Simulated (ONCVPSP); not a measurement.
Ca: ONCV pseudisation with PBE, scalar-relativistic reference atom.

| Property | Result |
| --- | --- |
| Element | calcium |
| Generator | ONCVPSP 4.0.1 |
| Type | optimised norm-conserving Vanderbilt (ONCV) |
| Functional | PBE |
| Relativity | scalar-relativistic |
| Frozen core | [Ar] |
| Valence charge | 2 |
| Reference configuration | 4s2 |
| Partial waves | 4s: rc 3.75 bohr, ncon 5, nbas 8, qcut 1.7 1/bohr, 2 projectors, debl 0.3 Ha; p scattering state at 0.25 Ha: rc 2.90 bohr, ncon 4, nbas 7, qcut 3.4 1/bohr, 1 projector; d scattering state at 0.22 Ha: rc 2.85 bohr, ncon 4, nbas 8, qcut 2.9 1/bohr, 2 projectors, debl 2.1 Ha |
| Local potential | polynomial inside 2.70 bohr (lpopt 5, dvloc0 0 Ha) |
| Core correction | none |

In the d channel the program set the typed energies aside and used -0.072, 2.028 Ha.

All-electron outer shells of the reference configuration (PBE, scalar-relativistic, ld1.x):

```csv
shell,level (eV),outermost node (bohr),outermost maximum (bohr)
4s,-3.77,1.43,3.42
```

(1) Estimate the cutoffs (Ha) at which the residual kinetic energy of the hardest occupied pseudo-wave falls to 1 and 0.1 mHa per electron.

(2) What does a ghost test show?

(3) Tests: 4s1; 4s1.5; 4s1 4p1; 3d1 4s1. Which has the largest error in its energy relative to the reference configuration, and how large is it?

Answers

(1) 1.9 Ha and 8.7 Ha. The cutoffs count occupied waves only; projector 2 of the d channel, the hardest unoccupied one, needs 37 Ha at the loose tolerance.

(2) No bound ghost flagged; GHOST(+) flagged for s at 18.0 eV.

(3) 3d1 4s1, with +737 meV (all-electron minus pseudo) on +2.28 eV.

Cost: the ONCVPSP run behind this took 4.1 s of wall time on one thread (processor not recorded).
